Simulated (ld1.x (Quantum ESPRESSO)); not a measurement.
Building the TM potential for Ac (PBE, scalar-relativistic).

actinium (Ac), norm-conserving Troullier–Martins (Kleinman–Bylander form), made with ld1.x (Quantum ESPRESSO) 7.5 (PBE, scalar-relativistic). Core [Xe] 4f14 5d10, reference 5f1 6s2 6p6 6d0 7s2 7p0. Waves: 6s (bound): rc 1.60 bohr; 6d (bound, empty): rc 4.10 bohr; 5f (bound): rc 2.00 bohr; 6p (bound): rc 1.95 bohr. Local part: the p channel. Core correction: a·sin(br)/r model core inside 1.40 bohr.

Occupied shells without a wave of their own: 7s. They enter only through the test configuration that unscreens the potential, and ld1.x also counts them in the model core charge.

- Cutoffs needed: 60 Ry and 80 Ry (the cutoffs (Ry, on a coarse ladder) from which the occupation-weighted sum of valence levels, in a spherical-Bessel basis at the reference potential, stays within 10 and 1 mRy of its value at 400 Ry)
- Ghost test: no extra level below or beside the all-electron valence levels (s, d, f, p tested) (spherical-Bessel basis up to 400 Ry, 20 bohr box)
- Configuration tests: no test is counted, since the test run did not reproduce the reference configuration

ld1.x takes every shell without a wave as core, so the model core holds the 7s electrons as well and exchange and correlation see them twice. This cancels in the reference configuration, but the file is broken for other ones, and its errors say nothing about a proper core correction.

Run time: the run behind this took 9.4 s of wall time on one thread (processor not recorded).
